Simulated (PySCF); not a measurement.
# Unknown compound

Molecular formula: C6H10NP. Simulated spectra:

1H NMR (500 MHz, computed): δ 7.67 (m, 1H), 7.25 (m, 1H), 3.91 (s, 3H), 2.81 (m, 2H), 1.24 (t, 3H).

13C{1H} NMR (computed): δ 163.3 (C), 160.0 (CH), 130.9 (CH), 40.4 (CH3), 28.1 (CH2), 25.5 (CH3).

- shieldings: GIAO PBE0/pcSseg-1
- GFN2-xTB structure
- program: PySCF
- relativity neglected, rapidly exchanging positions averaged, in vacuum, one conformer

Referencing at the same level of theory: 1H, 13C against TMS.

Which candidate is it?
A. CCn1cpc(C)c1
B. CCc1cn(C)cp1
C. CC(C)n1ccpc1

Results:

B. 

- 6 carbon signals for 6 carbons: no two carbons are equivalent.
- Carbon types of the structure: 1 × C, 2 × CH, 1 × CH2, 2 × CH3, which accounts for all hydrogens.
- δC 163.3: substituted aromatic carbon.
- δC 160.0, 130.9: aromatic CH next to a ring nitrogen.
- δC 40.4: methyl carbon bonded to N; deshielded by the electronegative neighbour.
- δH 3.91: hydrogen on a methyl carbon bonded to N; its carbon carries N, an electronegative neighbour.
- δH 2.81: hydrogen on an sp3 CH2 on an aromatic ring; benzylic-type position, deshielded by the ring.

The others: CCn1cpc(C)c1 has carbons computed at 159.1, 152.9, 131.1, 50.3, 21.5, 18.1; CC(C)n1ccpc1 would give 5 carbon signals, not 6.

Splittings by 31P in the carbon and heteronuclear signals aren't shown, as no couplings were computed. Shifts are as computed. Against solution values, carbons near 30 ppm lie about +3 ppm off and those near 130 ppm about +5 ppm. Of 1211 compounds with measured shifts, 218 miss one by over three times the rms of a fit or turn the order of signals round; such compounds aren't used in these exercises. No couplings were computed; multiplicities are counted from neighbouring protons, with m where these are inequivalent, close in shift, in a saturated or five-membered ring or joined by F or P, and br s for small geminal =CH2 splittings.

Time and hardware: 3 timed runs behind this (PBE0/pcSseg-1 NMR shielding; inputs of 18 atoms) took 33 to 89 s of wall time each, on one thread of Arm Neoverse V2 (where recorded). Some hosts were shared with other jobs.
